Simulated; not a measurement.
Reaction (hydrogenolysis of a B–C bond): `C=C[B](C)[InH2]` + H₂ → `C[BH][InH2]` + `C=C`

Isolated molecules relaxed with PBE0-D4/def2-TZVP; ΔE leaves out vibrations. CCSD(T)/CBS is the MP2 limit (def2-TZVPP, def2-QZVPP) plus CCSD(T) − MP2 in def2-TZVPP, frozen cores. This one scheme is used for every species. DFT in def2-TZVPP. B3LYP here is the variant with VWN-RPA as its local correlation; programs differ in this. HSE06 is defined as in plane-wave codes. def2 core potentials past Kr. For In outer-core shells are correlated without core-valence functions, which leaves a few kJ/mol of doubt a bond. Each species was taken in one conformer, which may not be the lowest.

```json
{"level": "revPBE-D4", "ΔE (kJ/mol)": "18.0"}
{"level": "r2SCANh-D4", "ΔE (kJ/mol)": "8.2"}
{"level": "ωB97X-V", "ΔE (kJ/mol)": "1.3"}
{"level": "B2PLYP", "ΔE (kJ/mol)": "1.1"}
{"level": "B3LYP", "ΔE (kJ/mol)": "-6.6"}
{"level": "HSE06", "ΔE (kJ/mol)": "0.3"}
{"level": "MP2/CBS(def2)", "ΔE (kJ/mol)": "18.1"}
{"level": "CCSD/CBS(def2)", "ΔE (kJ/mol)": "1.6"}
```

(1) What does CCSD(T)/CBS give? (An estimate is asked.)

Largest T1 diagnostic among the species: 0.014.

Results:

(1) The program gave: +8.8 kJ/mol. The listed levels differ from it by 9.2, -0.6, -7.5, -7.7, -15.4, -8.5, 9.3, -7.2 kJ/mol.

From r2SCAN to r2SCAN0 (25 % exact exchange), in def2-TZVPP and without D4, ΔE moves by −4.4 kJ/mol. The D4 term adds +13.7 kJ/mol with B3LYP and +7.6 kJ/mol with PBE0; it sums over pairs of atoms, weighted by their polarisabilities, and B3LYP, whose exchange is more repulsive, gets the larger term. Leaving LDA and LC-ωPBE aside and taking each functional with its dispersion term where it has one, the values, not all of them listed here, spread over 17.2 kJ/mol, from CAM-B3LYP-D4 to revPBE-D4. LDA lies +10.7 kJ/mol from PBE without D4.

CCSD(T)/CBS has its own doubt, a few kJ/mol and more with outer-core shells, so smaller differences from it don't rank the levels.

Wall-clock times of runs on species here (2 to 13 atoms): revPBE-D4/def2-TZVPP single point (4 runs), 0.1 to 1.9 s each; PBE-D4/def2-TZVPP single point (4 runs), 0.1 to 2.3 s each; r2SCANh-D4/def2-TZVPP single point (4 runs), 0.2 to 3.9 s each; wB97X-V/def2-TZVPP single point (4 runs), 0.15 to 7.5 s each; PBE0-D4/def2-TZVP relaxation (4 runs), 0.15 to 64 s each; PBE0-D4/def2-TZVP vibrational analysis (4 runs), 0.15 to 99 s each. They ran on 2 to 4 threads of various AMD EPYC and Arm Neoverse processors (where recorded). Some hosts were shared, and the program was a development build.
